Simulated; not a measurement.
The numbers below are computed, except where a source is named.
Species: Pu85+. Configuration: [He] 2s1.75 2p5.25 (fractional occupations, a model configuration).

Code: a radial shooting solver on a logarithmic mesh with Libxc functionals. Model: Dirac Kohn-Sham, PBEsol, spin-unpolarised, spherical densities, point nucleus; open shells fill j = l - 1/2 first.

Energy parts (eV):
part                       energy
total                  -492762.89
kinetic                 656928.49
electron-nucleus      -1170795.64
Hartree                  25758.85
exchange-correlation     -4654.59

Orbitals (lengths in bohr, moments of r in powers of bohr; r(90%) holds 90 % of the orbital's charge):
orbital  occ.  eigenvalue (eV)      <r>  r(90%)
1s1/2       2        -131650.5  0.01318  0.0245
2s1/2    1.75        -31834.49  0.05369  0.0849
2p1/2       2        -31211.60  0.04325  0.0732
2p3/2    3.25        -26762.01  0.05329  0.0863

The highest occupied level is 2p3/2 at -26762 eV. Summed over all electrons, <r^2> = 0.02252 bohr^2, which gives a Langevin (diamagnetic) susceptibility term of -0.0178 x 10^-6 cm^3/mol.

Time and hardware: the calculation behind this took 0.04 s of wall time on one thread of Arm Neoverse V2. The host was shared with other jobs, which can slow a run.
